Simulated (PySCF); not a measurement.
Cl$_{4}$Sn (SMILES [Cl][Sn]([Cl])([Cl])[Cl]), singlet, at a GFN2-xTB geometry (such geometries of metal compounds can be far from the true shape) (all electrons, no relativity); PySCF with B3LYP/3-21G.

Starting point, a job that works:

The PySCF input:
```python
from pyscf import gto, scf, dft

mol = gto.M(
    atom='''
Cl
Sn 1 2.316542
Cl 2 2.316542 1 109.471221
Cl 2 2.316542 3 109.471221 1 120.000000
Cl 2 2.316542 4 109.471221 1 120.000000
''',
    basis='3-21g',
    verbose=4,
)

mf = dft.RKS(mol)
mf.xc = 'b3lyp'
mf.kernel()
```

It converges to -7831.01460 Eh.

Edit:
```diff
     basis='3-21g',
+    spin=2,
 )
-mf = dft.RKS(mol)
+mf = dft.UKS(mol)
 mf.xc = 'b3lyp'
```

### Question
What happens when this is run?

### Answer
The spin was typed as 2, another state of the same parity. The run ends without an error, but with the wrong result: -7830.84575 Eh against -7831.01460 Eh for the correct input (106.0 kcal/mol). Signs: electrons (alpha, beta) 60, 58 in place of 59, 59; <S^2> 2.00 in place of 0.00.

Edit:
```diff
 mf.xc = 'b3lyp'
-mf.kernel()
+mf.kernel
+print('E =', mf.e_tot)
```

### Question
What does the program do after this edit?

### Answer
mf.kernel was named but not called. No SCF is run; the script ends without an error and prints an energy of 0.

Edit:
```diff
     basis='3-21g',
+    max_memory=4,
 )
```

### Question
Predict the outcome of the edited job.

### Answer
max_memory was typed in GB, but PySCF reads MB. The program accepts it and gives the same energy as the correct input, -7831.01460 Eh, so here the slip does no harm.

Edit:
```diff
 mf = dft.RKS(mol)
-mf.xc = 'b3lyp'
+mf.xc = 'b3lyyp'
 mf.kernel()
```

### Question
What does the program do after this edit?

### Answer
The functional is misspelt as b3lyyp. The program stops before any SCF cycle: `KeyError: "LibXCFunctional: name 'B3LYYP' not found."`.
